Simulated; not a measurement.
Consider the substitution at a C–N bond: `C/N=C(\C)BO` + `OB(F)F` → `COB(F)F` + `CC(=N)BO`.

Computed with an electronic-structure code on PBE0-D4/def2-TZVP structures; ΔE is electronic, products minus reactants. CCSD(T)/CBS is the MP2 limit (def2-TZVPP, def2-QZVPP) plus CCSD(T) − MP2 in def2-TZVPP, frozen cores. This one scheme is used for every species. Functionals use def2-TZVPP. B3LYP here is the variant with VWN-RPA as its local correlation; programs differ in this. One conformer a species, not always the lowest.

```json
{"level": "ωB97X-V", "ΔE (eV)": "0.28"}
{"level": "ωB97M-V", "ΔE (eV)": "0.30"}
{"level": "B2PLYP", "ΔE (eV)": "0.29"}
{"level": "PBE", "ΔE (eV)": "0.32"}
{"level": "B3LYP", "ΔE (eV)": "0.25"}
{"level": "SCS-MP2/def2-TZVPP", "ΔE (eV)": "0.31"}
{"level": "HF/def2-QZVPP", "ΔE (eV)": "0.14"}
{"level": "MP2/CBS(def2)", "ΔE (eV)": "0.40"}
```

(1) What does CCSD(T)/CBS give? (Best estimate.)

Largest T1 diagnostic among the species: 0.013.

Results:

(1) The calculation gave: +0.32 eV. The listed levels differ from it by -0.04, -0.02, -0.03, 0.00, -0.07, -0.01, -0.18, 0.08 eV.

The D4 term adds +0.04 eV with B3LYP and +0.02 eV with PBE0; it sums over pairs of atoms, weighted by their polarisabilities, and B3LYP, whose exchange is more repulsive, gets the larger term. In def2-TZVPP, CCSD(T) changes the Hartree–Fock value by +0.17 eV (the triples alone add +0.03 eV) and MP2 changes it by +0.24 eV.

CCSD(T)/CBS has its own doubt, a few kJ/mol and more with outer-core shells, so smaller differences from it don't rank the levels.

Wall times of runs on species here (5 to 14 atoms): PBE0-D4/def2-TZVPP single point (4 runs), 0.75 to 5.5 s each; wB97M-V/def2-TZVPP single point (4 runs), 2.3 to 15 s each; PBE0-D4/def2-TZVP relaxation (4 runs), 7 to 45 s each; CCSD(T)/def2-TZVPP single point (4 runs), 7 s to 11 min each. They ran on 2 to 4 threads of various Arm Neoverse and Intel Xeon processors (where recorded). Some hosts were shared, so the times are rough. The program was a development build.
